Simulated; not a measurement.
Ni(C5H4Et)2 (C₁₄H₁₈Ni), relaxed as a triplet with UKS PBE-D4/def2-SVP, starting from the GFN2-xTB geometry. Force threshold 0.03 eV/Å.

Another isomer (triplet) lies 0.27 eV lower at PBE0-D4/def2-TZVP; other spin states weren't run for this one.

Start:

```xyz
33

C     0.598    1.840   -1.097
C     1.459    2.081   -2.300
C     1.514    3.580   -2.613
C     1.009    1.956    0.261
C    -0.145    1.899    1.087
C    -1.277    1.740    0.245
C    -0.819    1.701   -1.099
C    -0.602   -1.840    1.095
C    -1.527   -2.092    2.247
C    -1.591   -3.593    2.549
C     0.813   -1.696    1.176
C     1.343   -1.726   -0.141
C     0.260   -1.883   -1.045
C    -0.938   -1.949   -0.284
Ni    0.023    0.004    0.022
H     2.471    1.715   -2.115
H     1.053    1.548   -3.162
H     1.927    4.127   -1.769
H     0.515    3.961   -2.812
H     2.137    3.761   -3.486
H     2.009    2.190    0.592
H    -0.169    2.083    2.149
H    -2.308    1.784    0.558
H    -1.445    1.706   -1.979
H    -1.173   -1.561    3.133
H    -2.529   -1.730    2.008
H    -0.602   -3.971    2.799
H    -1.955   -4.138    1.681
H    -2.259   -3.782    3.386
H     1.389   -1.706    2.088
H     2.390   -1.763   -0.398
H     0.343   -2.060   -2.106
H    -1.917   -2.186   -0.671
```

Question: Estimate the energy that the relaxation releases and the steps that it takes.

Answer: 34.0 kJ/mol, in 5 steps; 30 s on 2 threads of AMD EPYC 7R13 on a shared host and a share (18 GiB) of an NVIDIA H100 80GB HBM3. No frequencies were taken in this run, so the end may be a saddle point.

Question: Does the start keep its bonding and symmetry?

Answer: By distances, no bond broke or formed. The bond that changes most is C1–Ni15, from 2.23 to 2.19 Å (atoms count from 1). Point group C2 at the start, C2 at the end, both within 0.05 Å.

Question: Predict the relaxed structure.

Answer: 
Cartesian coordinates in Å:
```
C 0.526 1.869 -1.002
C 1.411 2.019 -2.208
C 1.561 3.481 -2.656
C 0.936 1.951 0.373
C -0.225 1.818 1.204
C -1.362 1.658 0.349
C -0.900 1.693 -1.008
C -0.526 -1.869 1.003
C -1.466 -2.027 2.165
C -1.634 -3.492 2.597
C 0.899 -1.691 1.075
C 1.422 -1.648 -0.259
C 0.324 -1.803 -1.167
C -0.872 -1.943 -0.390
Ni 0.022 0.004 0.018
H 2.412 1.592 -1.985
H 0.999 1.413 -3.043
H 2.000 4.102 -1.849
H 0.577 3.922 -2.913
H 2.217 3.566 -3.547
H 1.968 2.079 0.723
H -0.238 1.828 2.301
H -2.401 1.523 0.675
H -1.525 1.587 -1.904
H -1.096 -1.426 3.023
H -2.457 -1.602 1.898
H -0.662 -3.933 2.899
H -2.031 -4.110 1.765
H -2.332 -3.584 3.454
H 1.481 -1.591 1.999
H 2.474 -1.511 -0.536
H 0.388 -1.807 -2.262
H -1.888 -2.069 -0.788
```
Bond lengths: 14 × C–C 1.43 to 1.54 Å; 10 × C–Ni 2.18 to 2.19 Å; 18 × C–H 1.10 to 1.11 Å.
